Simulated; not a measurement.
Task: The mean radii <r> (bohr) of the occupied orbitals of an atom or ion are listed with their occupations. All-electron calculation, Dirac Kohn-Sham, B86b exchange with PBE correlation, spin-unpolarised, spherical densities, point nucleus. Program: a radial shooting solver on a logarithmic mesh with Libxc functionals.

orbital  occ.      <r>
1s1/2       2  0.01008
2s1/2       2  0.04144
2p1/2       2  0.03247
2p3/2       4  0.04557
3s1/2       2   0.1098
3p1/2       2   0.1020
3p3/2       4   0.1253
3d3/2       4   0.1069
3d5/2       6   0.1133
4s1/2       2   0.2359
4p1/2       2   0.2322
4p3/2       4   0.2750
4d3/2       4   0.2667
4d5/2       6   0.2781
4f5/2       6   0.2577
4f7/2       8   0.2631
5s1/2       2   0.4690
5p1/2       2   0.4788
5p3/2       4   0.5641
5d3/2       4   0.5997
5d5/2       6   0.6258
6s1/2       2   0.9747
6p1/2       2    1.052
5f5/2       6   0.7454
5f7/2       8   0.7642
6p3/2       4    1.303
6d3/2       4    1.873
6d5/2       6    2.086

Name the element and its charge. Open shells, if any, fill j = l - 1/2 first.

Result: Z = 110, darmstadtium, charge 0: Ds in [Rn] 5f14 6d10. The 1s radius gives Z: for a bare nucleus <r> = (2 gamma + 1)/(2Z) with gamma = sqrt(1 - (Z/c)^2), 0.009967 bohr for Z = 110, and screening makes it slightly larger (0.01008 here). The occupations add up to 110, and the charge is Z minus that.

Cost: the calculation behind this took 0.18 s on one thread (processor not recorded).
